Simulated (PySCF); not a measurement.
Several structures and their simulated spectra, in scrambled order.

A. SMILES [C@]1(OC)(C)C[C@@H]1C(=O)Cl
B. `InChI=1S/C6H9ClO2/c1-6(5(7)8)3-4(6)9-2/h4H,3H2,1-2H3/t4-,6+/m1/s1`
C. `C=CCC1=COC=CO1`

Spectrum 1. $^{1}$H NMR (300 MHz, computed): δ 3.58 (s, 3H), 2.36 (m, 1H), 1.61 (m, 1H), 1.58 (s, 3H), 1.45 (m, 1H). $^{13}$C{$^{1}$H} NMR (computed): δ 182.1 (C), 76.2 (C), 57.5 (CH3), 40.0 (CH), 31.3 (CH2), 15.2 (CH3).

Spectrum 2. $^{1}$H NMR (300 MHz, computed): δ 6.31 (m, 1H), 5.58 (m, 1H), 5.49 (m, 1H), 5.41 (s, 1H), 5.32 (m, 1H), 5.27 (m, 1H), 2.39 (d, 2H). $^{13}$C{$^{1}$H} NMR (computed): δ 145.4 (C), 144.6 (CH), 134.0 (CH), 133.9 (CH), 129.9 (CH), 121.2 (CH2), 41.3 (CH2).

Spectrum 3. $^{1}$H NMR (300 MHz, computed): δ 3.40 (s, 3H), 3.24 (m, 1H), 1.99 (m, 1H), 1.46 (s, 3H), 1.08 (m, 1H). $^{13}$C{$^{1}$H} NMR (computed): δ 180.4 (C), 76.4 (CH), 61.7 (CH3), 35.4 (C), 29.8 (CH2), 23.8 (CH3).

PySCF calculation with geometry from GFN2-xTB and PBE0/pcSseg-1 with gauge-including orbitals; no relativistic terms, one computed conformer, no solvent model, one averaged value for each set of equivalent atoms.

Referencing at the same level of theory: $^{1}$H, $^{13}$C vs TMS. Where no couplings were computed, multiplicities follow the n + 1 count of equivalent neighbours, and m marks all less simple cases (inequivalent or close neighbours, rings, F or P nearby). Shifts are as computed. Against solution values, carbons near 30 ppm lie about +3 ppm off and those near 130 ppm about +5 ppm; carbons on Cl a further +6 ppm. Of 1211 compounds with measured shifts, 218 miss one by over three times the rms of a fit or turn the order of signals round; such compounds aren't used in these exercises. Carbons bonded to Cl come out too deshielded.

Problem. Match each spectrum to its structure.

Solution. 1–A, 2–C, 3–B.

- Spectrum 1 (A): 6 $^{13}$C signals; δC 76.2 is a three-membered-ring carbon; δC 57.5 is a methyl carbon bonded to O.
- Spectrum 2 (C): 7 $^{13}$C signals; δC 145.4 is an alkene carbon bearing oxygen; δC 144.6 is an alkene CH.
- Spectrum 3 (B): 6 $^{13}$C signals; δC 76.4 is a three-membered-ring carbon; δC 61.7 is a methyl carbon bonded to O.

Timing: 3 timed runs behind this (PBE0/pcSseg-1 NMR shielding; inputs of 17 to 18 atoms) took 29 to 61 s of wall time each, on one thread of AMD EPYC 9R45 or Arm Neoverse N1 (where recorded). Some hosts were shared with other jobs.
